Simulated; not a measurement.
`CC(C)[Si]F` + `BO` → `BOC(C)C` + `F[SiH]`  (substitution at a C–Si bond)

Isolated molecules relaxed with PBE0-D4/def2-TZVP; ΔE leaves out vibrations. CCSD(T)/CBS adds triple-zeta CCSD(T) − MP2 to the extrapolated MP2 energy (def2 sets, frozen cores). This one scheme is used for every species. Functionals use def2-TZVPP. Each species was taken in one conformer, which may not be the lowest.

`CC(C)[Si]F`:

Cartesian coordinates in Å:
```
C -1.298 0.298 0.137
C 0.183 0.273 0.493
C 1.071 0.244 -0.758
Si 0.737 -1.222 1.530
F 0.030 -2.402 0.669
H -1.934 0.361 1.025
H -1.583 -0.604 -0.410
H -1.537 1.159 -0.496
H 0.438 1.168 1.076
H 0.927 1.149 -1.357
H 2.140 0.188 -0.520
H 0.827 -0.613 -1.391
```

`BO`:

Z-matrix (Å, degrees):
```
B
O 1 1.348
H 1 1.196 2 116.8
H 1 1.202 2 120.7 3 -180.0
H 2 0.961 1 113.5 3 180.0
```

`BOC(C)C`:

```xyz
14

B     0.599   -1.993   -0.838
O    -0.251   -0.998   -0.561
C     0.151    0.183    0.137
C    -0.055    1.369   -0.778
C    -0.658    0.280    1.411
H     1.753   -1.919   -0.498
H     0.160   -2.938   -1.427
H     1.217    0.087    0.383
H     0.239    2.293   -0.275
H     0.542    1.267   -1.686
H    -1.106    1.450   -1.063
H    -1.724    0.335    1.179
H    -0.379    1.175    1.971
H    -0.488   -0.591    2.046
```

`F[SiH]`:

```xyz
3

F    -0.751    0.983   -0.099
Si    0.450    0.108    0.527
H     0.301   -1.091   -0.429
```

```
     species  PBE-QIDH energy (Eh)
`CC(C)[Si]F`            -507.50325
        `BO`            -101.81582
   `BOC(C)C`            -219.63011
    `F[SiH]`            -389.66456
```

(1) Work out ΔE.

Largest T1 diagnostic among the species: 0.015.

## Answers

(1) ΔE = (-219.63011) + (-389.66456) − (-507.50325) − (-101.81582) = 0.02440 Eh = +15.3 kcal/mol. CCSD(T)/CBS gives +14.6 kcal/mol.

Leaving LDA and LC-ωPBE aside and taking each functional with its dispersion term where it has one, the values, not all of them listed here, spread over 3.0 kcal/mol, from CAM-B3LYP-D4 to revPBE-D4. In def2-TZVPP, CCSD(T) changes the Hartree–Fock value by +3.9 kcal/mol (the triples alone add +0.5 kcal/mol) and MP2 changes it by +6.0 kcal/mol. The D4 term adds +1.1 kcal/mol with B3LYP and +0.5 kcal/mol with PBE0; it sums over pairs of atoms, weighted by their polarisabilities, and B3LYP, whose exchange is more repulsive, gets the larger term.

B3LYP here is the variant with VWN-RPA as its local correlation; programs differ in this.

Wall times of runs on species here (3 to 14 atoms): revPBE-D4/def2-TZVPP single point (4 runs), 0.35 to 2.9 s each on 2 to 4 threads; PBE0-D4/def2-TZVPP single point (4 runs), 0.4 to 3 s each on 2 to 4 threads; CAM-B3LYP-D4/def2-TZVPP single point (4 runs), 0.5 to 3.6 s each on 2 to 4 threads; LC-wPBE/def2-TZVPP single point, 2.7 s on 4 threads; PBE0-D4/def2-TZVP relaxation (4 runs), 3 to 42 s each on 2 to 4 threads; PBE0-D4/def2-TZVP vibrational analysis (4 runs), 3.7 s to 2.8 min each on 2 to 4 threads. The processor was Arm Neoverse V2 (where recorded). Some hosts were shared with other jobs. The program was a development build.
